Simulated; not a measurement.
Values are calculated unless marked as measured or tabulated.
Task: Md93+, configuration [He] 2s2 2p4 (the NIST ground configuration). Code: a radial shooting solver on a logarithmic mesh with Libxc functionals. Model: scalar-relativistic Kohn-Sham, PBE, spin-polarised, spherical densities, finite nucleus; open shells are filled with parallel spins first (spin-orbit coupling, left out, can overturn this in heavy ions); Fermi nuclear charge, rms radius 5.89 fm (estimated from 0.836 A^(1/3) + 0.57 fm). Some entries of the table are withheld. Estimate them.

orbital,occ.,eigenvalue (eV),<1/r> (bohr^-1),r(max) (bohr)
1s up,1,-157795.7,146.9,0.006771
1s down,1,-157750.1,146.9,0.006769
2s up,1,-39004.85,(1),0.04107
2s down,1,-38923.18,(2),0.04109
2p up,3,-33382.31,27.90,(3)
2p down,1,-33292.56,27.87,(4)

Result: 
(1) 2s up <1/r> (bohr^-1): 35.42
(2) 2s down <1/r> (bohr^-1): 35.38
(3) 2p up r(max) (bohr): 0.03594
(4) 2p down r(max) (bohr): 0.03597

Cost: the run behind this took 0.07 s of wall time on one thread (processor not recorded).
